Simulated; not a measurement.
C2H9BSi2 (`BC(=C)[SiH2][SiH3]`) at its PBE0-D4/def2-TZVP geometry, where that method's forces vanish. The species carries charge 0 and has multiplicity 1.

```xyz
14

B     0.4778    1.0573    1.6811
C     0.4580    0.9768    0.1410
C     1.4876    1.5254   -0.5277
Si   -0.9216    0.0966   -0.7673
Si   -0.8524   -2.1991   -0.3090
H     1.3589    1.6652    2.2214
H    -0.3603    0.5262    2.3527
H     2.2985    2.0211    0.0034
H     1.5720    1.5045   -1.6133
H    -0.7879    0.3162   -2.2368
H    -2.2401    0.6343   -0.3292
H     0.4158   -2.7830   -0.8260
H    -0.9116   -2.4351    1.1593
H    -1.9946   -2.9066   -0.9496
```

Question: What forces (eV/Å) does ωB97M-V/def2-TZVPP give on these atoms? (Best estimate.)

Answer: Computed: 
```
B1   0.050  0.041  0.187
C2   0.045  0.015 -0.115
C3   0.001  0.001  0.040
Si4 -0.120 -0.011 -0.091
Si5 -0.004 -0.086  0.011
H6  -0.114 -0.081 -0.067
H7   0.097  0.063 -0.087
H8  -0.073 -0.043 -0.045
H9  -0.019 -0.002  0.089
H10 -0.004 -0.018  0.154
H11  0.141 -0.054 -0.046
H12 -0.137  0.066  0.057
H13  0.008  0.027 -0.159
H14  0.129  0.080  0.072
```

Wall times of runs on this molecule (14 atoms): PBE0-D4/def2-TZVPP single point, 5.5 s; wB97M-V/def2-TZVPP single point, 21 s; PBE0-D4/def2-TZVP relaxation, 49 s. They ran on 4 threads of Arm Neoverse V1. The hosts were shared, so the times are rough. The program was a development build.
